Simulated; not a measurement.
Results of a calculation; reference values are marked as such.
Lr4+, 99 electrons, occupied as [Rn] 5f13. Level of theory: Dirac Kohn-Sham, BLYP, spin-unpolarised, spherical densities, finite nucleus; open shells fill j = l - 1/2 first; Fermi nuclear charge, rms radius 5.95 fm (estimated from 0.836 A^(1/3) + 0.57 fm) (a radial shooting solver on a logarithmic mesh with Libxc functionals).

Spin-orbit splittings of the eigenvalues, e(l+1/2) - e(l-1/2), with zeta = 2 splitting/(2l+1) and mean radii in bohr:

shell  occ.  splitting (eV)  zeta (eV)  <r> j=l-1/2  <r> j=l+1/2
2p        6            6832       4554      0.03732      0.04918
3p        6            1620       1080       0.1149       0.1361
3d       10           303.6      121.4       0.1165       0.1225
4p        6           445.5      297.0       0.2620       0.3018
4d       10           77.62      31.05       0.2947       0.3059
4f       14           21.94      6.269       0.2873       0.2926
5p        6           118.6      79.08       0.5496       0.6323
5d       10               ?          ?       0.6853       0.7129
5f       13           2.796     0.7988       0.9418       0.9688
6p        6           19.94      13.29        1.272        1.514
6d        0           1.580     0.6320        2.018        2.108
7p        0           3.801      2.534        2.964        3.342

Estimate the 5d splitting.

Answer. 17.41 eV (zeta = 6.966 eV).

Timing: the calculation behind this took 0.24 s of wall time on one thread (processor not recorded).
